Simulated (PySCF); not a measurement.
Cl₂H₅NSi₂, SMILES N[SiH2][SiH](Cl)Cl. Heavy atoms are numbered as in [SiH:1]([Cl:2])([Cl:3])[SiH2:4][NH2:5]. Hydrogens are named by the atom that carries them.

Coordinates come from a B3LYP-D3(BJ)/def2-SVP optimisation. The structure was generated by enumeration, and PubChem lists no compound with its InChIKey, so it may never have been made. The values are those of a single conformer.

Method: PBE0/def2-TZVP in PySCF.

Atomic charges (e), one atom of each kind:

| atom | meta-Löwdin | Mulliken |
|---|---|---|
| Si1 (SiH) | 0.57 | 0.39 |
| Cl2 | -0.30 | -0.25 |
| Si4 (SiH2) | 0.52 | 0.23 |
| N5 (NH2) | -0.72 | -0.61 |
| H on Si1 | -0.08 | 0.00 |
| H on Si4 | -0.09 | -0.01 |
| H on N5 | 0.24 | 0.25 |

Problem. Give the Mayer and Wiberg (Löwdin basis) orders of the bonds. (The exact figures need the calculation; the answer reports its results.)

Solution. 
```json
[
 {"bond": "Si1–Cl2", "Mayer": "1.12", "Wiberg": "1.78"},
 {"bond": "Si1–Cl3", "Mayer": "1.12", "Wiberg": "1.78"},
 {"bond": "Si1–Si4", "Mayer": "0.90", "Wiberg": "1.08"},
 {"bond": "Si4–N5", "Mayer": "1.15", "Wiberg": "1.54"}
]
```
